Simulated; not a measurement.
Reactions of Cl2H2InN, SMILES `[NH2][In]([Cl])[Cl]`.

Calculated with an electronic-structure code (gas phase, PBE0-D4/def2-TZVP geometries, no zero-point term in ΔE). CCSD(T)/CBS is the MP2 limit (def2-TZVPP, def2-QZVPP) plus CCSD(T) − MP2 in def2-TZVPP, frozen cores. This one scheme is used for every species. Elements past krypton have def2 core potentials. For I, In outer-core shells are correlated without core-valence functions, which leaves a few kJ/mol of doubt a bond. Each species was taken in one conformer, which may not be the lowest.

(1) Order these by ΔE at CCSD(T)/CBS, lowest first. (An estimate is asked.)
A. `[NH2][In]([Cl])[Cl]` + CH₃OH → `C[O][In]([Cl])[Cl]` + NH₃
B. `[NH2][In]([Cl])[Cl]` + `N=C=O` → `O=C=[N][In]([Cl])[Cl]` + NH₃
C. `[NH2][In]([Cl])[Cl]` + HI → `[Cl][In]([Cl])[I]` + NH₃
D. `[NH2][In]([Cl])[Cl]` + `C[CH2][In]([SH])[N](C)C` → `C[CH2][In]([NH2])[Cl]` + `C[N](C)[In]([SH])[Cl]`
E. `[NH2][In]([Cl])[Cl]` + H–F → `[F][In]([Cl])[Cl]` + NH₃

Largest T1 diagnostic: 0.018, for `N=C=O`.

## Answers

(1) C (-130.8 kJ/mol), B (-42.0 kJ/mol), E (-28.2 kJ/mol), D (-18.4 kJ/mol), A (-7.2 kJ/mol).

Wall-clock times of runs on species here: PBE0-D4/def2-TZVP vibrational analysis (10 runs), 1.2 s to 2.7 min each. They ran on 2 to 4 threads of various AMD EPYC and Arm Neoverse processors (where recorded). Some shared hosts; development build.
